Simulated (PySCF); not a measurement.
Species: C4H7NSi.
Cartesian coordinates in Å at the PBE0-D3(BJ)/def2-SVP level; atoms count from 1:
```
atom  x, y, z in Å
N1     2.2682    0.3671   -0.4055
Si2    0.8153    0.1613    0.5096
C3    -0.5731    1.3119   -0.0090
C4    -1.6577    0.5477   -0.2464
C5    -1.4939   -0.9208   -0.0918
C6    -0.2725   -1.3617    0.2701
H7     3.1267   -0.0550   -0.0701
H8     2.2250    0.3340   -1.4184
H9     1.2120    0.2951    1.9457
H10   -0.5928    2.4004   -0.0933
H11   -2.6335    0.9520   -0.5402
H12   -2.3533   -1.5781   -0.2691
H13   -0.0607   -2.4235    0.4170
```

Computed with PBE0-D3(BJ)/def2-SVP geometry optimisation, gas phase in PySCF.

Masses are those of the commonest isotopes; rigid-rotor values at the optimised geometry. The values belong to one conformer with, in the numbering `[NH2:1][SiH:2]1[CH:3]=[CH:4][CH:5]=[CH:6]1`, H–N1–Si2–C3 166° and -53°.

(1) What are A, B and C (GHz)?

(2) What kind of rotor is it?

(3) What does the inertial defect say?

(4) Predict some low-J microwave lines.

## Answers

(1) Ia = 88.87, Ib = 202.60, Ic = 259.36 u·Å²; 505379 MHz·u·Å²/I gives 5687, 2495 and 1949 MHz, that is A = 5.6866, B = 2.4945, C = 1.9486 GHz.

(2) An asymmetric top: κ = (2 × 2495 − 5687 − 1949)/(5687 − 1949) = -0.71.

(3) Not planar: Δ = Ic − Ia − Ib = -32.11 u·Å². For a rigid frame Δ = −2 Σ m c², so Σ m c² = 16.06 u·Å² lies off the ab plane: 6.23 from hydrogen and 9.82 from heavier atoms. The atom farthest from that plane is 1.83 Å away.

(4) The dipole components are |μa| = 0.40 D, |μb| = 0.65 D, |μc| = 1.06 D. Intensities carry the squares of the components, which stand as 0.14 : 0.38 : 1.00 (a : b : c). Some lines, for components of 0.1 D or more:

```csv
type,branch,"J(Ka,Kc)",MHz,lower level (cm⁻¹)
c,Q,"5(1,5) ← 5(0,5)",973,2.157
c,Q,"2(1,2) ← 2(0,2)",2710,0.442
a,R,"1(0,1) ← 0(0,0)",4443,0.000
b,R,"4(1,3) ← 3(2,2)",9920,1.352
b,R,"3(0,3) ← 2(1,2)",10368,0.533
a,R,"3(1,3) ← 2(1,2)",12472,0.533
a,R,"3(0,3) ← 2(0,2)",13078,0.442
a,R,"5(2,3) ← 4(2,2)",23152,1.973
c,Q,"4(4,1) ← 4(3,1)",24119,2.529
b,Q,"4(4,1) ← 4(3,2)",24152,2.527
c,R,"3(2,2) ← 2(1,2)",24543,0.533
c,R,"5(5,1) ← 4(4,1)",53412,3.333
```

No PBE0-D3(BJ)/def2-SVP frequencies stand behind this structure, so it isn't proved a minimum. Zero-point vibration and centrifugal distortion are left out. A rigid rotor knows nothing of inversion at nitrogen, which can split or shift real lines. Quadrupole hyperfine structure (14N) is left out.

Time and hardware: the PBE0-D3(BJ)/def2-SVP geometry optimisation behind this (13 atoms in its input) took 86 s on one thread of Arm Neoverse N1, with a peak memory of 0.51 GiB. The host was shared with other jobs.
